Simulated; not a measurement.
Am II, 94 electrons, occupied as [Xe] 4f14 5d10 5f7 6s1.75 6p6 7s1 6f0.25 (fractional occupations, a model configuration).

Calculated with a radial shooting solver on a logarithmic mesh with Libxc functionals: scalar-relativistic Kohn-Sham, r2SCAN, spin-polarised, spherical densities, finite nucleus; open shells are filled with parallel spins first (spin-orbit coupling, left out, can overturn this in heavy ions); meta-GGA in the generalised Kohn-Sham scheme; Fermi nuclear charge, rms radius 5.9048 fm.

Energy parts (eV):
total: -826389.69
kinetic: 984058.66
electron-nucleus: -2102428.37
Hartree: 305604.04
exchange-correlation: -13624.02

Orbitals (lengths in bohr, moments of r in powers of bohr):
orbital	occ.	eigenvalue (eV)	<r^2>	<r^4>
1s up	1	-125546.0	0.0002390	1.651e-07
1s down	1	-125546.0	0.0002390	1.651e-07
2s down	1	-23810.20	0.003552	0.00002223
2s up	1	-23810.20	0.003553	0.00002223
2p up	3	-19563.35	0.003232	0.00002091
2p down	3	-19563.34	0.003232	0.00002091
3s up	1	-6094.913	0.02273	0.0007810
3s down	1	-6093.840	0.02273	0.0007807
3p up	3	-4921.067	0.02469	0.0009552
3p down	3	-4919.944	0.02469	0.0009550
3d up	5	-3947.252	0.02065	0.0007425
3d down	5	-3946.397	0.02064	0.0007422
4s up	1	-1595.772	0.1042	0.01549
4s down	1	-1595.235	0.1042	0.01550
4p up	3	-1211.423	0.1224	0.02180
4p down	3	-1211.063	0.1224	0.02181
4d up	5	-839.2929	0.1332	0.02722
4d down	5	-838.8504	0.1332	0.02719
4f up	7	-452.0989	0.1302	0.02991
4f down	7	-451.1869	0.1300	0.02977
5s up	1	-366.3799	0.4428	0.2743
5s down	1	-363.3158	0.4390	0.2694
5p up	3	-246.8043	0.5646	0.4544
5p down	3	-242.4867	0.5586	0.4449
5d up	5	-123.6407	0.7767	0.9112
5d down	5	-118.1755	0.7692	0.8999
6s up	1	-62.0861	2.135	6.558
6s down	0.75	-57.0392	2.233	7.257
6p up	3	-33.1448	3.312	16.56
6p down	3	-29.6471	3.478	18.20
5f up	7	-12.6035	2.073	9.805
7s up	1	-10.6882	14.36	300.9
6d up	0	-8.6432	9.440	157.0
5f down	0	-7.0822	2.400	15.25
7p up	0	-6.0319	25.37	985.2
6f up	0.25	-1.7113	154.9	33900

The highest occupied level is 6f up at -1.711 eV. The configuration is held as typed, so some empty levels lie below it. The electron density at the nucleus is 8.748e+06 e/bohr^3 (large components only). Summed over all electrons, <r^2> = 108.3 bohr^2, which gives a Langevin (diamagnetic) susceptibility term of -85.7 x 10^-6 cm^3/mol. The spin density at the nucleus is 698.5 e/bohr^3 (1s 3.0, 2s -0.3, 3s -30.2, 4s 40.1, 5s -128.1, 6s 578.3, 7s 235.5). Spin moment in Bohr magnetons: 8.5. The density falls to 0.001 e/bohr^3 at r = 4.46 bohr.

Timing: the run behind this took 0.37 s (wall time) on one thread (processor not recorded).
